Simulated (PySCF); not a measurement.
Isomers of C7H9FO. The calculation used PBE0-D3(BJ)/def2-SVP geometry optimisation, gas phase (PySCF 2.14.0). One conformer each; no zero-point energy, no entropy. No frequencies were run at this level. Point groups hold within 0.08 Å.

Question: Order them by energy at this level, lowest first, and give relative energies in kcal/mol.
A. `[CH3:1][C:2]#[C:3][C@:4]1([F:5])[CH2:6][CH2:7][O:8][CH2:9]1` with C3–C4–C6–C7 -162°, C4–C6–C7–O8 38°, C6–C7–O8–C9 -24°, C7–O8–C9–C4 -1°
B. `[O:1]=[CH:2][C@@:3]12[CH2:4][CH2:5][C@@H:6]1[CH2:7][C@@H:8]2[F:9]` with O1–C2–C3–C4 158°
C. `O=C1C[C@@H]2C[C@@H](F)[C@H]1C2`
D. `[O:1]=[CH:2][C@@:3]12[CH2:4][CH2:5][C@@H:6]1[CH2:7][C@H:8]2[F:9]` with O1–C2–C3–C4 -7°
E. `[CH:1]#[C:2][C@@H:3]1[CH2:4][CH2:5][C@:6]1([F:7])[O:8][CH3:9]` with C5–C6–O8–C9 -174°, C2–C3–C4–C5 -101°, C3–C4–C5–C6 -16°, C4–C5–C6–F7 -93°, C2–C3–C6–C5 100°
F. `[CH2:1]=[C:2]1[C:3](=[CH2:4])[C@H:5]([F:6])[C@@H:7]1[O:8][CH3:9]` with C5–C7–O8–C9 79°
G. `[CH3:1][C@H:2]1[CH2:3][CH:4]=[C:5]([F:6])[C:7](=[O:8])[CH2:9]1` with C1–C2–C3–C4 174°, C2–C3–C4–C5 -21°, C4–C5–C7–O8 179°, C5–C7–C9–C2 33°
H. `O=C1C[C@@H]2CC[C@H]1[C@H]2F`
I. `O=C1C[C@@H]2C[C@H](F)[C@H]1C2`

Answer: H (0.0), C (0.1), I (0.8), G (9.4), B (40.0), D (41.5), A (54.4), F (67.5), E (69.6).

As drawn, the lowest has a C=O bond, which the highest lacks; the highest has a four-membered ring and a C≡C bond, which the lowest lacks. Neighbours under 2.5 kcal/mol apart (O=C1C[C@@H]2CC[C@H]1[C@H]2F and O=C1C[C@@H]2C[C@@H](F)[C@H]1C2; O=C1C[C@@H]2C[C@@H](F)[C@H]1C2 and O=C1C[C@@H]2C[C@H](F)[C@H]1C2; O=C[C@@]12CC[C@@H]1C[C@@H]2F and O=C[C@@]12CC[C@@H]1C[C@H]2F; C=C1C(=C)[C@H](F)[C@@H]1OC and C#C[C@@H]1CC[C@]1(F)OC) can change places with a better method, another conformer or zero-point energy. O=C1C[C@@H]2C[C@@H](F)[C@H]1C2 and O=C1C[C@@H]2C[C@H](F)[C@H]1C2 are stereoisomers, 0.7 kcal/mol apart in the conformers taken. O=C[C@@]12CC[C@@H]1C[C@@H]2F and O=C[C@@]12CC[C@@H]1C[C@H]2F are stereoisomers, 1.5 kcal/mol apart in the conformers taken.

```
                        SMILES      E (Eh)  E rel (kcal/mol)  dipole (D)  point group       A, B, C (MHz)
   O=C1C[C@@H]2CC[C@H]1[C@H]2F  -446.42048               0.0        1.99           C1    2832, 1476, 1431
O=C1C[C@@H]2C[C@@H](F)[C@H]1C2  -446.42035               0.1        2.67           C1    2698, 1574, 1296
 O=C1C[C@@H]2C[C@H](F)[C@H]1C2  -446.41927               0.8        4.15           C1    2177, 2006, 1455
         C[C@H]1CC=C(F)C(=O)C1  -446.40553               9.4        4.43           C1   2927, 1255, 911.8
  O=C[C@@]12CC[C@@H]1C[C@@H]2F  -446.35674              40.0        2.99           C1    2067, 1662, 1295
   O=C[C@@]12CC[C@@H]1C[C@H]2F  -446.35440              41.5        3.11           C1    2042, 1812, 1154
             CC#C[C@]1(F)CCOC1  -446.33379              54.4        2.72           C1  3718, 873.7, 853.4
    C=C1C(=C)[C@H](F)[C@@H]1OC  -446.31286              67.5        1.72           C1   2357, 1477, 979.7
        C#C[C@@H]1CC[C@]1(F)OC  -446.30964              69.6        0.86           C1    2072, 1707, 1144
```

How do the relative energies change in single points at CAM-B3LYP/def2-SVPD (no added dispersion term) on the same geometries?

| SMILES | PBE0-D3(BJ)/def2-SVP (kcal/mol) | CAM-B3LYP/def2-SVPD (kcal/mol) | shift |
| --- | --- | --- | --- |
| O=C1C[C@@H]2CC[C@H]1[C@H]2F | 0.0 | 0.5 | +0.5 |
| O=C1C[C@@H]2C[C@@H](F)[C@H]1C2 | 0.1 | 0.0 | -0.1 |
| O=C1C[C@@H]2C[C@H](F)[C@H]1C2 | 0.8 | 1.2 | +0.4 |
| C[C@H]1CC=C(F)C(=O)C1 | 9.4 | 7.0 | -2.4 |
| O=C[C@@]12CC[C@@H]1C[C@@H]2F | 40.0 | 40.1 | +0.1 |
| O=C[C@@]12CC[C@@H]1C[C@H]2F | 41.5 | 41.6 | +0.1 |
| CC#C[C@]1(F)CCOC1 | 54.4 | 47.5 | -6.9 |
| C=C1C(=C)[C@H](F)[C@@H]1OC | 67.5 | 62.0 | -5.5 |
| C#C[C@@H]1CC[C@]1(F)OC | 69.6 | 63.9 | -5.7 |

Each column counts from its own lowest isomer. O=C1C[C@@H]2C[C@@H](F)[C@H]1C2 becomes the lowest; the largest shift is 6.9 kcal/mol.

Wall times with 18 atoms in the input: PBE0-D3(BJ)/def2-SVP geometry optimisation (9 runs), 51 s to 4.9 min each; TDDFT CAM-B3LYP/def2-SVPD (9 runs), 1.7 to 12 min each. They ran on one thread (processor not recorded). This isn't a like-for-like benchmark.
